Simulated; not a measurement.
Predict a relaxed structure of NbS(OMe)3 (C3H9NbO3S), charge 0, singlet, at PBE-D4/def2-SVP.


Cartesian coordinates in Å:
```
Nb -0.077 0.056 0.036
S -1.724 1.258 0.806
O -0.596 -0.633 -1.645
C -1.575 -0.725 -2.647
H -2.491 -0.162 -2.361
H -1.850 -1.789 -2.817
H -1.186 -0.309 -3.602
O 0.251 -1.339 1.266
C -0.092 -1.970 2.473
H -0.923 -1.433 2.982
H 0.786 -1.996 3.154
H -0.411 -3.018 2.279
O 1.434 1.178 -0.132
C 1.994 2.457 0.021
H 1.237 3.181 0.397
H 2.383 2.823 -0.954
H 2.840 2.420 0.742
```
Point group C3v (tolerance 0.1 Å). The metal has 4 neighbours: S 2.18 Å, O 1.89 Å, O 1.89 Å, O 1.89 Å. This is one stationary point.

In the def2 sets Nb takes a core potential; there is no spin–orbit coupling.

Cost: the PBE-D4/def2-SVP relaxation behind this (17 atoms in its input) took 27 s (wall time) on one NVIDIA H100 GPU, with 2 threads of AMD EPYC 7R13. The host and GPU were shared, and the program was a development build.
